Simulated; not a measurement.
Species: the actinium ion Ac2+. Configuration: [Rn] 7s1. Method: Dirac Kohn-Sham, PBE, spin-unpolarised, spherical densities, finite nucleus; Fermi nuclear charge, rms radius 5.6697 fm; computed with a radial shooting solver on a logarithmic mesh with Libxc functionals.

Unscreened Slater integrals over Kohn-Sham orbitals (eV). Large and small components are both included.

| integral | value |
|---|---|
| F0(7s1/2,7s1/2) | 6.5924 |
| F0(7s1/2,6p3/2) | 7.8913 |
| G1(7s1/2,6p3/2) | 0.99872 |
| F0(7s1/2,6p1/2) | 8.0275 |
| G1(7s1/2,6p1/2) | 0.66152 |
| F0(7s1/2,6s1/2) | 8.1468 |
| G0(7s1/2,6s1/2) | 0.39909 |
| F0(6p3/2,6p3/2) | 12.198 |
| F2(6p3/2,6p3/2) | 6.6917 |
| F0(6p3/2,6p1/2) | 12.852 |
| G2(6p3/2,6p1/2) | 6.7274 |
| F0(6p3/2,6s1/2) | 13.415 |
| G1(6p3/2,6s1/2) | 8.0521 |
| F0(6p1/2,6p1/2) | 13.679 |
| F0(6p1/2,6s1/2) | 14.410 |
| G1(6p1/2,6s1/2) | 9.8674 |
| F0(6s1/2,6s1/2) | 15.316 |

The run behind this took 0.14 s of wall time on one thread (processor not recorded).
